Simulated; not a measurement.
# Two structures, one formula

Two relaxed structures of CH4BNS, singlet (PBE0-D4/def2-TZVP; forces vanish, vibrations not checked).

A:

| atom | x (Å) | y (Å) | z (Å) |
| --- | --- | --- | --- |
| N1 | -1.1356 | 0.7171 | -0.3055 |
| C2 | 0.0784 | 0.7610 | 0.0714 |
| B3 | 0.9060 | -0.5746 | 0.2435 |
| S4 | 0.1394 | -2.1238 | -0.0888 |
| H5 | -1.5515 | 1.6465 | -0.3760 |
| H6 | 0.5705 | 1.7204 | 0.2827 |
| H7 | 2.0457 | -0.5702 | 0.5950 |
| H8 | -1.0529 | -1.5763 | -0.4222 |

B:

N1  (0.122, 0.518, 0.070)
C2  (-1.091, 0.495, -0.305)
B3  (1.042, -0.745, 0.275)
S4  (0.397, -2.282, -0.020)
H5  (-1.658, 1.413, -0.423)
H6  (0.528, 1.432, 0.251)
H7  (2.124, -0.373, 0.632)
H8  (-1.516, -0.490, -0.497)
(Å)

Program: an electronic-structure code. Basis: def2-TZVPP. Cores are frozen in the correlated methods. B3LYP uses VWN-RPA correlation.

**Question.** Which structure is lower at CCSD(T), and by how much? (An estimate is asked for; the value comes from the calculation.)

**Answer.** By the calculation: B, by 1.13 kcal/mol (electronic energy, against the other). By their contacts, A is CH₄BNS ([NH][CH][BH][SH]) and B is CH₄BNS ([CH2][NH][BH][S]).

All methods give the same order:

```csv
method,E(B) − E(A) (kcal/mol)
PBE-D4,-1.69
r2SCAN-D4,-1.91
PBE0-D4,-1.25
B3LYP-D4,-1.41
wB97M-V,-0.53
HF,-1.34
MP2,-1.62
CCSD,-0.51
CCSD(T),-1.13
```

The T1 diagnostic stays at or below 0.023. The restricted Hartree–Fock reference is unstable towards an unrestricted one at one or more of these structures.

Labels in which every atom is bracketed show which atoms are joined, not bond orders.

For scale, one of the runs: CCSD(T)/def2-TZVPP, 191 basis functions, launched by `dft run in.yaml --threads 2 --pin off --events-out ev --progress --plain --max-ram 4352MiB`. The run took 72 s on 2 CPU threads of an Arm Neoverse V1 (shared host), with 2.1 GiB of host memory at its peak.
